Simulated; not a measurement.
`C=CB(N)[SiH3]` + `BC` → `BCB(N)[SiH3]` + `C=C`  (formal exchange of groups at a B–C bond)

Gas-phase electronic energies from the program, PBE0-D4/def2-TZVP geometries. CBS: MP2 limit from def2 TZ/QZ plus the TZ coupled-cluster correction, frozen cores. This one scheme is used for every species. DFT in def2-TZVPP. B3LYP here is the variant with VWN-RPA as its local correlation; programs differ in this. One conformer a species, not always the lowest.

`C=CB(N)[SiH3]`:

```xyz
13

C    -2.286   -0.173   -0.058
C    -1.147   -0.054    0.625
B     0.263   -0.227   -0.019
N     0.481   -1.264   -0.920
Si    1.777    1.051    0.401
H    -3.258    0.003    0.394
H    -2.292   -0.427   -1.115
H    -1.222    0.251    1.668
H     1.350   -1.410   -1.406
H    -0.225   -1.952   -1.134
H     1.441    2.451    0.012
H     2.080    1.069    1.862
H     3.037    0.681   -0.311
```

`BC`:

Z-matrix (Å, degrees):
```
C
B 1 1.548
H 1 1.091 2 115.2
H 1 1.105 2 103.3 3 -114.8
H 1 1.091 2 115.2 3 130.4
H 2 1.199 1 120.9 3 -157.0
H 2 1.199 1 120.9 3 26.7
```

`BCB(N)[SiH3]`:

Z-matrix (Å, degrees):
```
C
B 1 1.600
B 1 1.539 2 99.6
H 1 1.091 2 109.4 3 120.3
H 1 1.094 2 108.3 3 -118.9
Si 2 2.022 1 121.4 3 -108.2
N 2 1.393 1 119.2 3 69.9
H 3 1.199 1 121.2 2 84.5
H 3 1.200 1 120.5 2 -90.3
H 6 1.491 2 110.9 1 55.8
H 6 1.492 2 110.8 1 -62.9
H 6 1.494 2 112.6 1 176.7
H 7 1.006 2 123.3 1 179.5
H 7 1.009 2 123.2 1 0.5
```

`C=C`:

Cartesian coordinates in Å:
```
C 0.054 -0.398 -0.526
C -0.054 0.398 0.526
H 0.528 -1.371 -0.457
H -0.325 -0.109 -1.500
H -0.528 1.371 0.457
H 0.325 0.109 1.500
```

```tsv
level	ΔE (kcal/mol)	difference from CCSD(T)/CBS
PBE-D4	-0.9	0.1
r2SCAN-D4	-0.7	0.3
PBE0-D4	-0.7	0.3
B3LYP-D4	-0.1	0.9
ωB97X-V	-0.6	0.4
ωB97M-V	-1.0	0.0
B2PLYP	0.0	1.0
PBE	-0.6	0.4
r2SCAN	-0.6	0.4
PBE0	-0.4	0.6
B3LYP	0.5	1.5
HF/def2-TZVPP	1.4	2.4
MP2/def2-TZVPP	-0.8	0.2
SCS-MP2/def2-TZVPP	-0.4	0.6
CCSD/def2-TZVPP	-0.7	0.3
CCSD(T)/def2-TZVPP	-1.0	0.0
HF/def2-QZVPP	1.4	2.4
MP2/def2-QZVPP	-0.9	0.1
SCS-MP2/def2-QZVPP	-0.4	0.6
HF/CBS(def2)	1.4	2.4
MP2/CBS(def2)	-0.8	0.2
CCSD/CBS(def2)	-0.7	0.3
CCSD(T)/CBS	-1.0	0
```

Largest T1 diagnostic among the species: 0.013.

In def2-TZVPP, CCSD(T) changes the Hartree–Fock value by −2.4 kcal/mol (the triples alone add −0.3 kcal/mol) and MP2 changes it by −2.3 kcal/mol.

CCSD(T)/CBS has its own doubt, a few kJ/mol and more with outer-core shells, so smaller differences from it don't rank the levels.

Wall times of runs on species here (6 to 14 atoms): PBE-D4/def2-TZVPP single point (4 runs), 0.65 to 3 s each on 2 to 4 threads; r2SCAN-D4/def2-TZVPP single point (4 runs), 1.1 to 4.2 s each on 2 to 4 threads; B97M-V/def2-TZVPP single point (3 runs), 1.6 to 6 s each on 2 to 4 threads; CCSD(T)/def2-QZVPP single point (2 runs), 6.5 to 7 s each on one NVIDIA H100 GPU, with 2 threads; MP2/def2-QZVPP single point (2 runs), 22 to 45 s each on 4 threads; CCSD(T)/def2-TZVPP single point (4 runs), 2.7 s to 2.3 min each on 2 to 4 threads. They ran on various AMD EPYC and Intel Xeon processors (where recorded). Some hosts and some GPUs were shared with other jobs. The program was a development build.
